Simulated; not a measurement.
Trial structure: [AsH4]+, start shape: trigonal monopyramidal.

```xyz
5

As     0.0000     0.0000    -0.3052
H      0.0000     0.0000     1.2208
H      1.5259     0.0000    -0.3052
H     -0.7630     1.3215    -0.3052
H     -0.7630    -1.3215    -0.3052
```
Charge +1, spin multiplicity 1.

Level of theory: frozen-core CCSD(T)/def2-TZVP, restricted.

After 5 energy evaluations the energy has fallen by 20.5 kcal/mol and the intended bonds are there, in a shape that is tetrahedral. The end point (Td): minimum.

Final distances As1–H2 1.487 Å, As1–H3 1.487 Å, As1–H4 1.487 Å, As1–H5 1.487 Å; angles at As1 109, 109, 109, 109, 109, 109°.

Bonds are judged by distance (1.2 times the sum of covalent radii, 1.32 for bridging hydrogen, 1.5 where pieces are held stiffly; atoms across a flat four-ring of two O, N, S or halogen bridges, and doubly bridged s-block atoms, are not joined).
